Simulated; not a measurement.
Task: The mean radii <r> (bohr) of the occupied orbitals of an atom or ion are listed with their occupations. All-electron calculation, non-relativistic Kohn-Sham, PBE, spin-polarised, spherical densities, point nucleus. Program: a radial shooting solver on a logarithmic mesh with Libxc functionals.

| orbital | occ. | <r> |
|---|---|---|
| 1s up | 1 | 0.01778 |
| 1s down | 1 | 0.01777 |
| 2s up | 1 | 0.07290 |
| 2s down | 1 | 0.07299 |
| 2p up | 3 | 0.06133 |
| 2p down | 1 | 0.06142 |

Name the element and its charge. Open shells, if any, are filled with parallel spins first.

Result: Z = 85, astatine, charge +77: At77+ in [He] 2s2 2p4. The 1s radius gives Z: for a bare nucleus <r> = 1.5/Z, 0.01765 bohr for Z = 85, and screening makes it slightly larger (0.01778 here). The occupations add up to 8, and the charge is Z minus that.

Run time: the run behind this took 0.08 s (wall time) on one thread (processor not recorded).
